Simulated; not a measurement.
The mendelevium ion Md4+, configuration [Rn] 5f11 (the NIST ground configuration). All-electron calculation, Dirac Kohn-Sham, OLYP, spin-unpolarised, spherical densities, finite nucleus; open shells fill j = l - 1/2 first; Fermi nuclear charge, rms radius 5.89 fm (estimated from 0.836 A^(1/3) + 0.57 fm). Program: a radial shooting solver on a logarithmic mesh with Libxc functionals.

Spin-orbit splittings of the eigenvalues, e(l+1/2) - e(l-1/2), with zeta = 2 splitting/(2l+1) and mean radii in bohr:

shell,occ.,splitting (eV),zeta (eV),<r> j=l-1/2,<r> j=l+1/2
2p,6,6156,4104,0.03877,0.05030
3p,6,1453,968.8,0.1188,0.1394
3d,10,277.3,110.9,0.1195,0.1254
4p,6,396.6,264.4,0.2711,0.3102
4d,10,70.09,28.04,0.3035,0.3146
4f,14,19.62,5.604,0.2967,0.3020
5p,6,104.0,69.35,0.5716,0.6532
5d,10,15.43,6.172,0.7107,0.7381
5f,11,2.408,0.6880,0.9843,1.010
6p,6,17.97,11.98,1.315,1.543

Cost: the calculation behind this took 0.18 s of wall time on one thread (processor not recorded).
